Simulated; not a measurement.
The numbers below are computed, except where a source is named.
Charge is removed step by step from the 6s down level of the plutonium ion Pu+, starting from [Xe] 4f14 5d10 5f6 6s(up 1, down 1) 6p6 7s1. Code: a radial shooting solver on a logarithmic mesh with Libxc functionals. Model: scalar-relativistic Kohn-Sham, BLYP, spin-polarised, spherical densities, point nucleus; open shells are filled with parallel spins first (spin-orbit coupling, left out, can overturn this in heavy ions).

removed (e),E - E(0) (eV),eigenvalue (eV),E minus straight line (eV)
0,0.000,-52.963,0.000
0.1,5.343,-54.031,-0.504
0.2,10.794,-55.118,-0.901
0.3,16.355,-56.223,-1.187
0.4,22.027,-57.343,-1.363
0.5,27.812,-58.479,-1.425
0.6,33.711,-59.627,-1.374
0.7,39.726,-60.789,-1.207
0.8,45.857,-61.963,-0.923
0.9,52.106,-63.148,-0.521
1,58.475,-64.344,0.000

Removing the whole electron costs 58.475 eV by Delta-SCF, against 52.963 eV from minus the eigenvalue at the starting occupation. Slater's transition state (half an electron removed) gives 58.479 eV. Integrating minus the eigenvalue over the occupation (Janak's theorem) gives 58.536 eV. In this scalar-relativistic scheme the density is built from large components alone, so the theorem holds only approximately. The mean slope of the eigenvalue, de/dn, is 11.4 eV per electron.

Run times: 11 timed runs behind this took 0.36 to 0.37 s of wall time each (median 0.37 s), on one thread (processor not recorded).
